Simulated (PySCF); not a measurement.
Structure problem from calculated spectra and properties.

Formula: C6H8O2.

| Quantity | Value |
| --- | --- |
| UV, strongest line | among the 6 lowest singlet transitions: S3 at 6.38 eV (194 nm, f = 0.020) [TDDFT PBE0/def2-SVPD] |
| 1H NMR | chemical shifts (computed TMS as zero) by class: 6.47 (1 H), 4.85 (1 H), 4.82 (1 H), 4.22 (2 H), 3.02 (2 H), 1.06 (1 H) ppm [GIAO PBE0/pcSseg-1] |
| 13C NMR | chemical shifts (computed TMS as zero) by class: 158.8 (1 C), 148.2 (1 C), 106.5 (1 C), 103.8 (1 C), 69.2 (1 C), 25.3 (1 C) ppm [GIAO PBE0/pcSseg-1] |
| UV, first state | lowest singlet excitation: 5.06 eV (245 nm, f = 0.010) [TDDFT PBE0/def2-SVPD] |
| Dipole | 2.11 D [PBE0/def2-SVPD] |
| Rotational structure | rotational constants A, B, C: 4.547, 1.511, 1.209 GHz [GFN2-xTB] |
| Triplet | lowest triplet excitation (Tamm–Dancoff): 3.78 eV [TDA PBE0/def2-SVPD] |

Gas-phase values; electronic properties from PySCF, density fitting. Levels stand in brackets. Geometry: GFN2-xTB, one conformer, isolated molecule. Each NMR value is the plain mean over a class of atoms that symmetry, rotation or inversion makes alike.

Question: Give a SMILES that accounts for the data.

Answer: Numbering: `[OH:1][CH2:2][C:3]1=[CH:4][CH2:5][CH:6]=[CH:7][O:8]1`. Its formula, C6H8O2, gives 3 degrees of unsaturation: 1 ring and 2 π bonds in the structure found. 6 carbons fall into 6 classes; from least to most shielded: vinylic carbon bearing oxygen [C3] (158.8 ppm), vinylic carbon bearing oxygen [C7] (148.2 ppm), alkene CH carbon [C6] (106.5 ppm), alkene CH carbon [C4] (103.8 ppm), carbinol carbon (C–OH) [C2] (69.2 ppm), allylic carbon [C5] (25.3 ppm). Hydrogen classes from least to most shielded: 1 H on a vinylic carbon bearing oxygen, C7 (6.47 ppm), 1 H on an alkene CH carbon, C4 (4.85 ppm), 1 H on an alkene CH carbon, C6 (4.82 ppm), 2 H on a carbinol carbon (C–OH), C2 (4.22 ppm, a mean of values up to 0.7 ppm apart in this geometry), 2 H on an allylic carbon, C5 (3.02 ppm), 1 H on an alcohol oxygen, O1 (1.06 ppm). The optimised geometry has point group C1 and is an asymmetric top. Structure: `OCC1=CCC=CO1`. Computed isomers that give other values at the same levels: `C=CC/C=C\OC=O` (rotational constant A: 5.217 GHz; this holds for the one conformer computed); `C=C=C(C)C(=O)OC` (rotational constant A: 2.911 GHz; this holds for the one conformer computed); `COCc1ccoc1` (13C chemical shifts (computed TMS as zero) by class: 148.7 (1 C), 146.4 (1 C), 130.8 (1 C), 118.2 (1 C), 69.0 (1 C), 57.8 (1 C) ppm). The assignments are read from this structure; whether some other isomer fits the data as well wasn't checked.

The values belong to the conformer `[OH:1][CH2:2][C:3]1=[CH:4][CH2:5][CH:6]=[CH:7][O:8]1`: O1–C2–C3–C4 -119°, H–O1–C2–C3 -51°.

Cost: 5 timed runs behind this (inputs of 16 atoms) needed 35 to 84 s of wall time each (median 41 s), on one thread of Arm Neoverse N1 or Intel Xeon Platinum 8259CL (where recorded). For example: PBE0/pcSseg-1 NMR shielding (2 runs), 35 to 37 s each; TDDFT PBE0/def2-SVPD, 49 s. This isn't a like-for-like benchmark. Some hosts were shared with other jobs, which can slow a run.
